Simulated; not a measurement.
```yaml
crystal:
  periodic: [false, false, false]
  atoms:
    - {symbol: C, position_ang: [-0.624327, 1.576338, -0.404620]}
    - {symbol: Si, position_ang: [-0.130556, -0.004634, 0.471484]}
    - {symbol: N, position_ang: [1.544228, 0.103716, 0.895958]}
    - {symbol: Ga, position_ang: [-0.421088, -1.999646, -0.856873]}
    - {symbol: H, position_ang: [-1.684156, 1.552765, -0.670181]}
    - {symbol: H, position_ang: [-0.463537, 2.442061, 0.244616]}
    - {symbol: H, position_ang: [-0.041838, 1.724250, -1.316284]}
    - {symbol: H, position_ang: [-1.053552, -0.127571, 1.654107]}
    - {symbol: H, position_ang: [2.050873, -0.738821, 1.115252]}
    - {symbol: H, position_ang: [1.867991, 0.867656, 1.469879]}
    - {symbol: H, position_ang: [-1.637312, -2.188932, -1.843051]}
    - {symbol: H, position_ang: [0.593264, -3.207182, -0.760267]}
basis:
  gaussian: {orbitals: STO-3G}
magnetization: {spin_polarized: true, initial_magnetization: 1}
hamiltonian: {xc: {name: PBE0}}
accuracy: high
scf: {lower_state_search: light}
```

```sh
$ dft run in.yaml --threads 4 --pin off --events-out ev --progress --plain --max-ram 10444MiB
```

It prints (some lines left out):

```
Error: a molecule whose nuclei and cores have a total charge of 66 cannot have a net charge of 0 together with 1 unpaired electrons
```

What is wrong with this run?

The number of unpaired electrons doesn't fit the electron count. The input was rejected before any iteration.
